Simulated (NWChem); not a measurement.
```
                SMILES   formula  geometry optimised at
-  -------------------  --------  ---------------------
A   [SiH2]1[SiH2]CC1=O  C2H6OSi2          PBE0/def2-SVP
B   [Cl][Bi]([Cl])[Cl]     BiCl3          PBE0/def2-SVP
C           CCOC(=O)OC    C4H8O3          PBE0/def2-SVP
D  [Cl][GeH]([Cl])[Cl]    GeHCl3          PBE0/def2-SVP
```

Problem. Rank by dipole moment, lowest first, as NWChem gives it at PBE/def2-SVP; def2 core potentials past Kr. Flexible species stand in one conformer each, which need not be the lowest.

Solution. C (0.55 D), D (1.37 D), A (2.13 D), B (3.75 D)
